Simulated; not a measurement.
## A barrier at the coupled-cluster level

Start structure (SnH$_{6}$S, singlet), relaxed at PBE0-D4/def2-TZVP:

```
8
angstrom
Sn -1.2625 -0.7094 -0.0026
H -0.1477 -1.1260 1.2174
H -0.6976 -1.2317 -1.5199
H -2.7499 -1.4832 0.3323
H -1.5129 0.9755 -0.0059
H 2.6122 0.4088 0.4185
S 2.0984 1.0892 -0.6173
H 1.6601 2.0768 0.1777
```

The step: SnH₄ + H₂S → SnH₄S ([SH][SnH3]) + H₂; bonds formed: Sn1–S7, H2–H6; bonds broken: Sn1–H2, H6–S7. Basis: def2-TZVPP and def2-QZVPP; cores frozen in the correlated methods. Filled d shells of the heavier atoms are correlated. Core potentials replace the inner electrons of the atoms past krypton. The def2 sets are not built for correlating such inner shells, so the correlated values are less sure here. Extrapolation: Hartree–Fock as exp(−7.88 √X), correlation as X^−2.97. Energies below are by CCSD(T) at an estimated basis limit (MP2 extrapolated from triple and quadruple zeta, plus CCSD(T) − MP2 in triple zeta).

What are the electronic barrier and the energy of the step, from the start structure to the end structure? (Judge from chemistry; the value comes from the calculation.)

Computed: Barrier 42.81 kcal/mol; step energy -9.33 kcal/mol (downhill); reverse barrier, their difference, 52.13 kcal/mol. Barrier and step energy count from the start structure, the reverse barrier from the end structure.

The saddle point: One imaginary mode of 1342i cm⁻¹.
| pair | start (Å) | saddle (Å) | end (Å) |
| --- | --- | --- | --- |
| Sn1–S7 | 3.86 | 2.80 | 2.41 |
| H2–H6 | 3.26 | 0.99 | 0.75 |
| Sn1–H2 | 1.70 | 2.00 | 4.15 |
| H6–S7 | 1.34 | 1.70 | 3.15 |

Zero-point energy (harmonic, PBE0-D4): ZPE is 26.64 kcal/mol at the start and 25.77 kcal/mol at the saddle, so the barrier goes from 42.81 to 41.93 kcal/mol.

The T1 diagnostic stays at or below 0.016.

Labels in which every atom is bracketed show which atoms are joined, not bond orders.

For scale, one of the runs: CCSD(T)/def2-TZVPP, 176 basis functions, launched by `dft run in.yaml --threads 2 --pin off --events-out ev --progress --plain --max-ram 4352MiB`. The run took 19 s on 2 CPU threads of an Intel Xeon 6975P-C (shared host), with 1.8 GiB of host memory at its peak.
